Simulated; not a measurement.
Basis-set extrapolation for CH5BFN (PBE0-D4/def2-TZVP geometry, frozen core, the Gaussian-basis code of the program). Multiplicity 1, RHF reference.

|  | def2-TZVPP | def2-QZVPP |
| --- | --- | --- |
| HF | -219.406203 | -219.416236 |
| MP2 correlation | -0.738837 | -0.795226 |
| CCSD(T) correlation | -0.797850 | not run |

Energies in hartree. Use E(X) = E(∞) + A·exp(−7.88·√X) for Hartree–Fock and E(X) = E(∞) + B·X^(−2.97) for correlation, with X = 3 and 4, and add CCSD(T) minus MP2 of the smaller set to the MP2 limit.

What is the CCSD(T) energy at the basis-set limit?

HF limit: -219.416236 + (-0.010033) × 0.13774 = -219.41762. MP2 limit: -0.795226 + (-0.056389) × 0.74074 = -0.83700. Higher-order term: -0.797850 − (-0.738837) = -0.05901. Total: -220.31363 hartree, 287.7 kJ/mol below CCSD(T)/def2-TZVPP.

Wall-clock times of runs on this molecule (9 atoms): PBE0-D4/def2-TZVPP single point, 2.6 s; PBE0-D4/def2-TZVP vibrational analysis, 1.7 min. They ran on 2 threads of Arm Neoverse V1. The hosts were shared, so the times are rough. The program was a development build.
